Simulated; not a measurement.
The mean radii <r> (bohr) of the occupied orbitals of an atom or ion are listed with their occupations. All-electron calculation, scalar-relativistic Kohn-Sham, PBE, spin-polarised, spherical densities, point nucleus. Program: a radial shooting solver on a logarithmic mesh with Libxc functionals.

orbital  occ.      <r>
1s up       1  0.01216
1s down     1  0.01216
2s up       1  0.05104
2s down     1  0.05104
2p up       3  0.04873
2p down     3  0.04873
3s up       1   0.1320
3s down     1   0.1320
3p up       3   0.1382
3p down     3   0.1382
3d up       5   0.1262
3d down     5   0.1262
4s up       1   0.2837
4s down     1   0.2837
4p up       3   0.3093
4p down     3   0.3093
4d up       5   0.3197
4d down     5   0.3197
4f up       7   0.3100
4f down     7   0.3100
5s up       1   0.5771
5s down     1   0.5771
5p up       3   0.6546
5p down     3   0.6544
5d up       5   0.7561
5d down     5   0.7552
6s up       1    1.247
6p up       3    1.530
6p down     3    1.535
5f up       5    1.060
5f down     5    1.060

Name the element and its charge.

Answer. Z = 99, einsteinium, charge +4: Es4+ in [Xe] 4f14 5d10 5f(up 5, down 5) 6p6 6s(up 1, down 0). The 1s radius gives Z: for a bare nucleus <r> = (2 gamma + 1)/(2Z) with gamma = sqrt(1 - (Z/c)^2), 0.01203 bohr for Z = 99, and screening makes it slightly larger (0.01216 here). The occupations add up to 95, and the charge is Z minus that.

Run time: the run behind this took 0.48 s of wall time on one thread (processor not recorded).
